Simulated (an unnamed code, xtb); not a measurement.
PBE against PBE0-D3(BJ) for Al(O)H, multiplicity 1. Each level is taken at its own relaxed geometries (xtb for GFN1-xTB, GFN2-xTB; the unnamed code for the rest; where no basis is named, def2-TZVP; correlated levels with the program's default frozen cores; DFT functionals carry a dispersion term only where D3 is named; B3LYP without a tag has the VWN-RPA local term).

The structure compared is the lowest at PBE0-D3(BJ) among those that both levels reach and that pass the checks made (modes over 15 cm⁻¹, clear bonding, no singlet with degenerate open orbitals and, where defined, T1 under 0.022 for singlets or 0.03 for open shells and <S²> within 0.1 of the pure value). Its geometry at PBE:

```xyz
3

Al    -0.0112     0.0000    -0.0004
O      1.6034     0.0000     0.0558
H     -1.5921     0.0000    -0.0553
```
Charge 0, spin multiplicity 1.

| quantity | GFN1-xTB | GFN2-xTB | B3LYP/6-31G* | HF/STO-3G | PBE | PBE0-D3(BJ) | MP2/6-31G* | MP2 |
|---|---|---|---|---|---|---|---|---|
| mean Al–H bond (Å) | 1.495 | 1.530 | 1.572 | 1.473 | 1.582 | [?] | 1.573 | 1.562 |
| mean O–Al bond (Å) | 1.569 | 1.563 | 1.608 | 1.547 | 1.616 | [?] | 1.629 | 1.618 |
| highest mode (cm⁻¹) | 1850 | 1878 | 2009 | 2712 | 1923 | [?] | 2057 | 2045 |
| harmonic zero-point energy (kcal/mol) | 5.20 | 6.01 | 5.57 | 6.97 | 5.37 | [?] | 5.60 | 5.62 |

Problem. Estimate the withheld PBE0-D3(BJ) values from the levels shown.

Solution. 
- mean Al–H bond (Å), PBE0-D3(BJ): 1.568
- mean O–Al bond (Å), PBE0-D3(BJ): 1.594
- highest mode (cm⁻¹), PBE0-D3(BJ): 1998
- harmonic zero-point energy (kcal/mol), PBE0-D3(BJ): 5.65

PBE − PBE0-D3(BJ): mean Al–H bond (Å) +0.014; mean O–Al bond (Å) +0.022; highest mode (cm⁻¹) -76; harmonic zero-point energy (kcal/mol) -0.28.

The ab initio and DFT runs are restricted. Only some starts were tried; other isomers or loose complexes may lie lower. Modes are matched by rank, not by symmetry. CCSD(T) was run as well, but none of its ends passes the checks.

PBE0-D3(BJ) is itself an approximate functional, so these are differences between two approximations. Differences are taken before rounding.
Bonds are judged by distance (1.2 times the sum of covalent radii, 1.32 for bridging hydrogen, 1.5 where pieces are held stiffly; atoms across a flat four-ring of two O, N, S or halogen bridges, and doubly bridged s-block atoms, are not joined).
